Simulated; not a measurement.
Values are calculated unless marked as measured or tabulated.
All-electron atom: Eu4+ in [Xe] 4f5.

Level of theory: Dirac Kohn-Sham, BLYP, spin-unpolarised, spherical densities, point nucleus; open shells are shared between the two j in proportion to 2j + 1 (a radial shooting solver on a logarithmic mesh with Libxc functionals).

Energy parts (eV):
total: -295240.39
kinetic: 321106.85
electron-nucleus: -721498.53
Hartree: 111741.70
exchange-correlation: -6590.42

Orbitals (lengths in bohr, moments of r in powers of bohr; r(max) is where P^2 peaks; r(90%) holds 90 % of the orbital's charge):
1s1/2: occ. 2; eigenvalue (eV) -48379.42; r(90%) 0.0403; r(max) 0.01420; <r^4> 1.225e-06; <r> 0.02231; small-component weight 5.50e-02
2s1/2: occ. 2; eigenvalue (eV) -7985.011; r(90%) 0.147; r(max) 0.08071; <r^4> 0.0001954; <r> 0.09459; small-component weight 1.21e-02
2p1/2: occ. 2; eigenvalue (eV) -7577.814; r(90%) 0.130; r(max) 0.06106; <r^4> 0.0001212; <r> 0.07907; small-component weight 1.22e-02
2p3/2: occ. 4; eigenvalue (eV) -6929.625; r(90%) 0.139; r(max) 0.06680; <r^4> 0.0001578; <r> 0.08580; small-component weight 1.13e-02
3s1/2: occ. 2; eigenvalue (eV) -1799.795; r(90%) 0.366; r(max) 0.2291; <r^4> 0.007648; <r> 0.2492; small-component weight 3.81e-03
3p1/2: occ. 2; eigenvalue (eV) -1624.036; r(90%) 0.359; r(max) 0.2162; <r^4> 0.006980; <r> 0.2388; small-component weight 3.76e-03
3p3/2: occ. 4; eigenvalue (eV) -1491.963; r(90%) 0.377; r(max) 0.2284; <r^4> 0.008502; <r> 0.2517; small-component weight 3.52e-03
3d3/2: occ. 4; eigenvalue (eV) -1187.826; r(90%) 0.349; r(max) 0.1818; <r^4> 0.006207; <r> 0.2236; small-component weight 3.39e-03
3d5/2: occ. 6; eigenvalue (eV) -1159.101; r(90%) 0.355; r(max) 0.1852; <r^4> 0.006598; <r> 0.2276; small-component weight 3.33e-03
4s1/2: occ. 2; eigenvalue (eV) -399.5827; r(90%) 0.810; r(max) 0.5270; <r^4> 0.1876; <r> 0.5642; small-component weight 1.22e-03
4p1/2: occ. 2; eigenvalue (eV) -331.5871; r(90%) 0.839; r(max) 0.5318; <r^4> 0.2137; <r> 0.5767; small-component weight 1.14e-03
4p3/2: occ. 4; eigenvalue (eV) -302.0936; r(90%) 0.880; r(max) 0.5575; <r^4> 0.2592; <r> 0.6054; small-component weight 1.06e-03
4d3/2: occ. 4; eigenvalue (eV) -190.0126; r(90%) 0.963; r(max) 0.5662; <r^4> 0.3680; <r> 0.6416; small-component weight 8.99e-04
4d5/2: occ. 6; eigenvalue (eV) -184.6661; r(90%) 0.977; r(max) 0.5745; <r^4> 0.3913; <r> 0.6517; small-component weight 8.77e-04
5s1/2: occ. 2; eigenvalue (eV) -88.8048; r(90%) 1.88; r(max) 1.202; <r^4> 5.469; <r> 1.318; small-component weight 2.82e-04
5p1/2: occ. 2; eigenvalue (eV) -69.0750; r(90%) 2.09; r(max) 1.297; <r^4> 8.245; <r> 1.447; small-component weight 2.34e-04
5p3/2: occ. 4; eigenvalue (eV) -64.4113; r(90%) 2.20; r(max) 1.364; <r^4> 10.06; <r> 1.522; small-component weight 2.14e-04
4f5/2: occ. 2.14286; eigenvalue (eV) -52.9287; r(90%) 1.37; r(max) 0.5736; <r^4> 1.635; <r> 0.8191; small-component weight 5.44e-04
4f7/2: occ. 2.85714; eigenvalue (eV) -52.1896; r(90%) 1.38; r(max) 0.5780; <r^4> 1.704; <r> 0.8271; small-component weight 5.36e-04
5d3/2: occ. 0; eigenvalue (eV) -37.3582; r(90%) 2.93; r(max) 1.700; <r^4> 30.77; <r> 1.978; small-component weight 1.27e-04
5d5/2: occ. 0; eigenvalue (eV) -36.8188; r(90%) 2.97; r(max) 1.726; <r^4> 32.47; <r> 2.006; small-component weight 1.24e-04
6s1/2: occ. 0; eigenvalue (eV) -31.9910; r(90%) 4.05; r(max) 2.747; <r^4> 118.6; <r> 2.895; small-component weight 7.27e-05

The highest occupied level is 4f7/2 at -52.190 eV. The density falls to 0.001 e/bohr^3 at r = 3.14 bohr.

Timing: the calculation behind this took 0.19 s of wall time on one thread (processor not recorded).
